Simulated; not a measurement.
Reactions of `NC(S)[SeH]`.

Calculated with an electronic-structure code (gas phase, PBE0-D4/def2-TZVP geometries, no zero-point term in ΔE). CCSD(T)/CBS adds triple-zeta CCSD(T) − MP2 to the extrapolated MP2 energy (def2 sets, frozen cores). This one scheme is used for every species. Functionals use def2-TZVPP. For Ga, Se outer-core shells are correlated without core-valence functions, which leaves a few kJ/mol of doubt a bond. Scalar relativity is left out up to krypton. One conformer a species, not always the lowest. Close contacts that the SMILES don't draw, and that count in the energies: Ga···S 2.61 Å in `S[CH]([GaH2])[SeH]`.

```csv
reaction,B97M-V (kJ/mol),CCSD/CBS(def2) (kJ/mol),PBE0-D4 (kJ/mol)
`NC(S)[SeH]` + `OCF` → `OC(F)[SeH]` + `NCS`,6,10,9
`NC(S)[SeH]` + `B1C[SiH2]1` → `[SeH][SiH]1BC1` + `NCS`,-105,-109,-109
`NC(S)[SeH]` + H₂ → `NC[SeH]` + H₂S,-62,-66,-57
`NC(S)[SeH]` + `[GaH3]` → `S[CH]([GaH2])[SeH]` + NH₃,-68,-81,-73
`NC(S)[SeH]` + H–F → `FC(S)[SeH]` + NH₃,10,25,23
`NC(S)[SeH]` + ethane → `CC[SeH]` + `NCS`,13,6,12
```

Q: Give the CCSD(T)/CBS values in the same order. (Estimate.)

A: Computed: 12, -107, -57, -85, 27, 9 kJ/mol.

Largest T1 diagnostic: 0.014, for `B1C[SiH2]1`.

Wall times of runs on species here (2 to 9 atoms): PBE0-D4/def2-TZVPP single point (16 runs), 0.05 to 12 s each; PBE0-D4/def2-TZVP vibrational analysis (16 runs), 0.15 s to 5.5 min each. They ran on 2 to 4 threads of various AMD EPYC, Arm Neoverse and Intel Xeon processors (where recorded). Some hosts were shared, and the program was a development build.
